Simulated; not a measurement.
Consider the substitution at a C–Zn bond: `S[CH2][ZnH]` + `OB[SiH3]` → `[SiH3]BOCS` + `[ZnH2]`.

Calculated with an electronic-structure code (gas phase, PBE0-D4/def2-TZVP geometries, no zero-point term in ΔE). CCSD(T)/CBS adds triple-zeta CCSD(T) − MP2 to the extrapolated MP2 energy (def2 sets, frozen cores). Functionals use def2-TZVPP. B3LYP here is the variant with VWN-RPA as its local correlation; programs differ in this. Scalar relativity is left out up to krypton. One conformer a species, not always the lowest.

`S[CH2][ZnH]`:

Cartesian coordinates in Å:
```
S -1.481 0.039 0.922
C 0.282 -0.305 0.621
Zn 0.790 0.553 -1.054
H -1.977 -0.362 -0.260
H 0.483 -1.373 0.706
H 0.799 0.189 1.448
H 1.104 1.260 -2.384
```

`OB[SiH3]`:

Z-matrix (Å, degrees):
```
Si
B 1 2.027
H 1 1.492 2 109.6
H 1 1.488 2 113.7 3 -121.5
H 1 1.492 2 109.6 3 117.0
O 2 1.350 1 119.4 3 121.3
H 2 1.206 1 121.4 3 -58.6
H 6 0.962 2 113.7 1 -180.0
```

`[SiH3]BOCS`:

Z-matrix (Å, degrees):
```
Si
B 1 2.023
H 1 1.492 2 109.8
H 1 1.491 2 109.6 3 117.3
H 1 1.488 2 113.3 3 -121.4
O 2 1.347 1 119.2 3 121.5
H 2 1.207 1 122.3 3 -57.9
C 6 1.413 2 121.6 1 178.5
S 8 1.798 6 113.2 2 -97.5
H 8 1.093 6 110.7 2 20.7
H 8 1.089 6 107.6 2 140.6
H 9 1.343 8 96.4 6 -70.0
```

`[ZnH2]`:

Cartesian coordinates in Å:
```
Zn 0.000 0.000 0.000
H -0.375 -0.947 1.161
H 0.375 0.947 -1.161
```

```tsv
level	ΔE (kJ/mol)	difference from CCSD(T)/CBS
PBE-D4	58.1	-7.3
r2SCAN-D4	58.9	-6.5
PBE0-D4	58.6	-6.8
B3LYP-D4	52.3	-13.1
ωB97X-V	53.1	-12.3
ωB97M-V	56.9	-8.5
r2SCAN	60.1	-5.3
PBE0	61.0	-4.4
B3LYP	56.0	-9.4
HF/def2-TZVPP	45.6	-19.8
SCS-MP2/def2-TZVPP	61.1	-4.3
CCSD/def2-TZVPP	58.2	-7.2
HF/def2-QZVPP	46.4	-19.0
SCS-MP2/def2-QZVPP	65.2	-0.2
HF/CBS(def2)	46.5	-18.9
MP2/CBS(def2)	75.0	9.6
CCSD(T)/CBS	65.4	0
```

Largest T1 diagnostic among the species: 0.016.

In def2-TZVPP, CCSD(T) changes the Hartree–Fock value by +12.8 kJ/mol (the triples alone add +0.3 kJ/mol) and MP2 changes it by +22.4 kJ/mol. The D4 term adds −3.7 kJ/mol with B3LYP and −2.4 kJ/mol with PBE0; it sums over pairs of atoms, weighted by their polarisabilities, and B3LYP, whose exchange is more repulsive, gets the larger term.

CCSD(T)/CBS has its own doubt, a few kJ/mol, so smaller differences from it don't rank the levels.

Wall-clock times of runs on species here (3 to 12 atoms): PBE-D4/def2-TZVPP single point (4 runs), 0.85 to 3.1 s each on 2 to 4 threads; B3LYP-D4/def2-TZVPP single point (4 runs), 1.1 to 6.5 s each on 2 to 4 threads; B97M-V/def2-TZVPP single point (3 runs), 1.8 to 13 s each on 2 threads; wB97M-V/def2-TZVPP single point (4 runs), 2.7 to 15 s each on 2 to 4 threads; PBE0-D4/def2-TZVP relaxation (4 runs), 3.4 to 55 s each on 2 to 4 threads; CCSD(T)/def2-TZVPP single point (2 runs), 23 s to 3.6 min each on 2 to 4 threads. The processor was Arm Neoverse V1 (where recorded). Some hosts were shared with other jobs. The program was a development build.
